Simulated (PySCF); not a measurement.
The aim was a calculation of H4Ge, charge +1, doublet, geometry from GFN2-xTB (a state made from the parent by changing its charge; the spin is typed, not shown lowest) with BLYP/6-31G, TDA in PySCF.

Here is a job for PySCF.
```python
from pyscf import gto, scf, dft, tdscf

mol = gto.Mole()
mol.atom = '''
    Ge   -0.00000000   -0.00000000   -0.00000000
    H    -0.69478601   -0.61996210   -1.21813489
    H     0.64356568   -0.62055059    1.24566183
    H    -1.20493052    0.68589791    0.65469055
    H     1.25615085    0.55461478   -0.68221749
'''
mol.basis = '6-31g'
mol.charge = 1
mol.spin = 1
mol.verbose = 4
mol.build()

mf = dft.UKS(mol)
mf.xc = 'blyp'
mf.kernel()
td = mf.TDA()
td.nstate = 5
td.kernel()
td.analyze()
```

What the program printed (banner, timings and long lists left out):

```
PySCF version 2.14.0

[INPUT] verbose = 4
[INPUT] num. atoms = 5
[INPUT] num. electrons = 35
[INPUT] charge = 1
[INPUT] spin (= nelec alpha-beta = 2S) = 1
[INPUT] symmetry False subgroup None
[INPUT] Mole.unit = angstrom
[INPUT] Symbol           X                Y                Z      unit          X                Y                Z       unit  Magmom
[INPUT]  1 Ge     0.000000000000   0.000000000000   0.000000000000 AA    0.000000000000   0.000000000000   0.000000000000 Bohr   0.0
[INPUT]  2 H     -0.694786010000  -0.619962100000  -1.218134890000 AA   -1.312955274079  -1.171558576610  -2.301941324877 Bohr   0.0
[INPUT]  3 H      0.643565680000  -0.620550590000   1.245661830000 AA    1.216162878369  -1.172670661537   2.353959702525 Bohr   0.0
[INPUT]  4 H     -1.204930520000   0.685897910000   0.654690550000 AA   -2.276988681930   1.296159199312   1.237185835841 Bohr   0.0
[INPUT]  5 H      1.256150850000   0.554614780000  -0.682217490000 AA    2.373781077640   1.048070038836  -1.289204213488 Bohr   0.0

nuclear repulsion = 45.4587234244366
number of shells = 19
number of NR pGTOs = 106
number of NR cGTOs = 35
basis = 6-31g
ecp = {}

******** <class 'pyscf.dft.uks.UKS'> ********
method = UKS
initial guess = minao
damping factor = 0
level_shift factor = 0
DIIS = <class 'pyscf.scf.diis.CDIIS'>
diis_start_cycle = 1
diis_space = 8
diis_damp = 0
SCF conv_tol = 1e-09
SCF conv_tol_grad = None
SCF max_cycles = 50
direct_scf = True
direct_scf_tol = 1e-13
number electrons alpha = 18  beta = 17
XC library pyscf.dft.libxc version 7.1.2
    S. Lehtola, C. Steigemann, M. J. T. Oliveira, and M. A. L. Marques,  SoftwareX 7, 1–5 (2018)
XC functionals = blyp
    A. D. Becke,  Phys. Rev. A 38, 3098 (1988)
    C. Lee, W. Yang, and R. G. Parr,  Phys. Rev. B 37, 785 (1988)
    B. Miehlich, A. Savin, H. Stoll, and H. Preuss,  Chem. Phys. Lett. 157, 200 (1989)
radial grids:
    Treutler-Ahlrichs [JCP 102, 346 (1995); DOI:10.1063/1.469408] (M4) radial grids

becke partition: Becke, JCP 88, 2547 (1988); DOI:10.1063/1.454033
pruning grids: <function nwchem_prune>
grids dens level: 3
symmetrized grids: False
atomic radii adjust function: <function treutler_atomic_radii_adjust>
small_rho_cutoff = 0
Set gradient conv threshold to 3.16228e-05
tot grids = 59872
init E= -2078.29741112357

cycle= 1 E= -2078.63109172869  delta_E= -0.334  |g|= 0.124  |ddm|= 1.27
cycle= 2 E= -2078.63714911092  delta_E= -0.00606  |g|= 0.137  |ddm|= 0.444
cycle= 3 E= -2078.64411410635  delta_E= -0.00696  |g|= 0.0162  |ddm|= 0.155
cycle= 4 E= -2078.64424943139  delta_E= -0.000135  |g|= 0.00356  |ddm|= 0.0325
cycle= 5 E= -2078.6442630297  delta_E= -1.36e-05  |g|= 0.000677  |ddm|= 0.0079
cycle= 6 E= -2078.64426378698  delta_E= -7.57e-07  |g|= 6.05e-05  |ddm|= 0.00202
cycle= 7 E= -2078.64426379242  delta_E= -5.44e-09  |g|= 3.83e-06  |ddm|= 0.000209
cycle= 8 E= -2078.6442637924  delta_E= 2.23e-11  |g|= 5.46e-06  |ddm|= 1.92e-05
Extra cycle  E= -2078.64426379228  delta_E= 1.22e-10  |g|= 1.1e-05  |ddm|= 3.24e-05
converged SCF energy = -2078.64426379228  <S^2> = 0.75310514  2S+1 = 2.0031027
<class 'pyscf.tdscf.uks.TDA'> does not have attributes  nstate

******** <class 'pyscf.tdscf.uks.TDA'> for <class 'pyscf.dft.uks.UKS'> ********
nstates = 3
deg_eia_thresh = 1.000e-03
wfnsym = None
conv_tol = 1e-05
eigh lindep = 1e-12
eigh level_shift = 0
eigh max_cycle = 100

Excitation energies (eV)
[2.32367774 2.32367954 7.36132324]

** Excitation energies and oscillator strengths **
Excited State   1:      2.32368 eV    533.57 nm  f=0.0283
      16a ->   19a     -0.10172
      16a ->   20a      0.10164
      16b ->   18b     -0.88870
      17b ->   18b     -0.41754
Excited State   2:      2.32368 eV    533.57 nm  f=0.0283
      17a ->   19a      0.10172
      17a ->   20a      0.10164
      16b ->   18b     -0.41754
      17b ->   18b      0.88870
Excited State   3:      7.36132 eV    168.43 nm  f=0.0000
      18a ->   19a     -0.98911

** Transition electric dipole moments (AU) **
state          X           Y           Z        Dip. S.      Osc.
  1        -0.5318      0.0322      0.4612      0.4965      0.0283
  2        -0.4614      0.0072     -0.5325      0.4965      0.0283
  3         0.0000      0.0000      0.0000      0.0000      0.0000

** Transition velocity dipole moments (imaginary part, AU) **
state          X           Y           Z        Dip. S.      Osc.
  1         0.0399     -0.0024     -0.0346      0.0028      0.0218
  2         0.0346     -0.0005      0.0399      0.0028      0.0218
  3         0.0000      0.0000      0.0000      0.0000      0.0000

** Transition magnetic dipole moments (imaginary part, AU) **
state          X           Y           Z
  1         0.1971      0.0070      0.6823
  2         0.6817     -0.0325     -0.1966
  3         0.0000     -0.0000     -0.0000
```

Find the mistake and give the fix.

td.nstate is no attribute, so the default of three states ran. The run ends without an error and gives excitation energies of 2.32, 2.32, 7.36 eV, where the correct input gives 2.32, 2.32, 7.36, 7.89, 8.13 eV. Mend: td.nstates.
```diff
 td = mf.TDA()
-td.nstate = 5
+td.nstates = 5
 td.kernel()
```
